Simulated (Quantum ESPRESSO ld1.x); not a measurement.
All-electron atom: the sulfur ion S3+ in [Ne] 3s2 3p1. Calculated with ld1.x of Quantum ESPRESSO 7.5: scalar-relativistic Kohn-Sham, exchange-only LDA, spin-polarised, spherical densities, point nucleus; open shells are filled with parallel spins first.

X-ray form factor f0, the Fourier transform of the density (f0(0) = 13):

sin(theta)/lambda (1/angstrom)  f0 (electrons)
0.05                                    12.809
0.1                                     12.282
0.15                                    11.530
0.2                                     10.690
0.25                                     9.869
0.3                                      9.130
0.4                                      7.941
0.5                                      7.020
0.6                                      6.210
0.8                                      4.738
1                                        3.539
1.25                                     2.521
1.5                                      1.932
2                                        1.410

Run time: the calculation behind this took 1.5 s (wall time) on one thread (processor not recorded).
